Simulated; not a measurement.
Trial structure: GeH3 (intended: SMILES [GeH3]), every atom displaced at random, sigma 0.20 A.

```xyz
4

Ge     0.1451    -0.1171     0.4697
H     -0.8519    -0.9027    -0.3870
H     -0.6750     1.1304    -0.0230
H      1.3818    -0.1107    -0.0597
```
Charge 0, spin multiplicity 2.

### Question
Describe the outcome of relaxing it with frozen-core CCSD(T)/def2-TZVP, unrestricted.

### Answer
After 5 energy evaluations the energy has fallen by 19.0 kcal/mol and the intended bonds are there. The end point (C3v): minimum.

Final geometry:
```xyz
4

Ge    -0.0212    -0.0605     0.3413
H     -0.8328    -1.1502    -0.3737
H     -0.6088     1.3338     0.0805
H      1.4627    -0.1232    -0.0481
```

At the end point <S²> of the reference = 0.75. Bonds are judged by distance (1.2 times the sum of covalent radii, 1.32 for bridging hydrogen, 1.5 where pieces are held stiffly; atoms across a flat four-ring of two O, N, S or halogen bridges, and doubly bridged s-block atoms, are not joined).
